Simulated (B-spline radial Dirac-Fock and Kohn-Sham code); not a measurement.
# How the levels of seaborgium move as electrons are removed

Model: Dirac-Fock ΔSCF + Breit + QED. Program: a radial atomic solver. Each ion is free and in its tabulated ground configuration. Correlation energy is missing from these numbers.

Reference: Sg³⁰⁺, [Xe] 4f14 5d8, with 1s 165625.1 eV, 2s 33708.4 eV, 3s 9614.5 eV, 3p3/2 7243.9 eV, 4p3/2 2544.5 eV, Kα1 (K-L3) 140817.9 eV, Kβ1 (K-M3) 158381.2 eV, Lℓ (L3-M1) 15192.7 eV. Shifts from it, in eV (a dash: the subshell is empty, belongs to an open shell averaged over j, or its hole state is left out as unreliable):

```
  ion  configuration       1s       2s       3s    3p3/2    4p3/2     Kα1      Kβ1      Lℓ
Sg³¹⁺  [Xe] 4f14 5d7    +51.3    +51.2    +49.1    +48.8    +45.7   +0.22    +2.54   +2.00
Sg³²⁺  [Xe] 4f14 5d6   +103.4   +103.2    +98.9    +98.3    +91.9   +0.46    +5.19   +4.08
Sg³³⁺  [Xe] 4f14 5d5   +156.3   +155.9   +149.4   +148.4   +138.6   +0.71    +7.97   +6.24
Sg³⁴⁺  [Xe] 4f14 5d4   +210.0   +209.4   +200.5   +199.1   +185.9   +0.99   +10.86   +8.50
Sg³⁵⁺  [Xe] 4f14 5d3   +264.4   +263.6   +252.3   +250.5   +233.7   +1.29   +13.88  +10.83
Sg³⁶⁺  [Xe] 4f14 5d2   +319.6   +318.5   +304.7   +302.6   +282.0   +1.61   +17.01  +13.26
Sg³⁷⁺  [Xe] 4f14 5d1   +375.5   +374.3   +357.8   +355.3   +330.8   +1.95   +20.27  +15.77
Sg⁶⁰⁺      [Kr] 4d10  +2456.6  +2447.5  +2384.2  +2356.3  +1995.2   +9.79  +100.33  +62.66
Sg⁶¹⁺       [Kr] 4d9  +2581.3  +2570.3  +2494.7  +2464.8  +2079.3  +12.17  +116.56  +74.41
```

Over this range K (1s) moves by +2581.3 eV and Kα1 by +12.2 eV: a line is a difference of two levels that shift in the same direction.

Values without a named source are computed, but for edge energies of neutral atoms, which are taken from tables.
